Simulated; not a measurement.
H2BClF2O, singlet, geometry from GFN2-xTB, with bond 6-5 at 1.8 times its length; CASSCF(4,3)/6-31G run with an electronic-structure code.

Input for the program:
Input:
```yaml
crystal:
  periodic: [false, false, false]
  atoms:
    - {symbol: B, position_ang: [0.23473785, 0.04079648, 0.24010257]}
    - {symbol: F, position_ang: [1.50646615, -0.35490125, 0.07552885]}
    - {symbol: F, position_ang: [-0.06024322, 0.36063891, 1.50859213]}
    - {symbol: Cl, position_ang: [-0.51771766, 0.96800932, -1.04863556]}
    - {symbol: O, position_ang: [-0.57505132, -1.59191385, 0.16761570]}
    - {symbol: H, position_ang: [-1.19185518, -1.87939414, 1.77109942]}
    - {symbol: H, position_ang: [0.12963532, -2.22484375, -0.03016275]}
basis:
  gaussian:
    orbitals: 6-31G
hamiltonian:
  xc: hf
magnetization: {spin_polarized: false}
correlation: {active_space: {window: {electrons: 4, orbitals: 3}}}
```

Predict the main parts of the log of this run.


```
Functional definition: HF
556 factors; integrals over basis functions are off by at most 2.4e-4 eV
mean field evaluation 1: about -20648.4287 eV, gradient 4.0e1 eV
mean field evaluation 2: about -20648.4348 eV, gradient 4.0e1 eV
mean field evaluation 4: about -20652.1331 eV, gradient 3.7e0 eV
mean field evaluation 8: about -20652.2044 eV, gradient 1.7e-1 eV
mean field -20652.20455655 eV, -758.9545188860 hartree, gradient 3.0e-6 eV, S^2 0.000000; 0 other end points of the search recorded, 0 dependent functions left out
reference -20652.20455655 eV, -758.9545188860 hartree; 25, 25 occupied and 28, 28 virtual orbitals, 556 factors
state -20653.96736438 eV, -759.0193008791 hartree
Total energy: -20653.96736438 eV, -759.0193008791 hartree
```
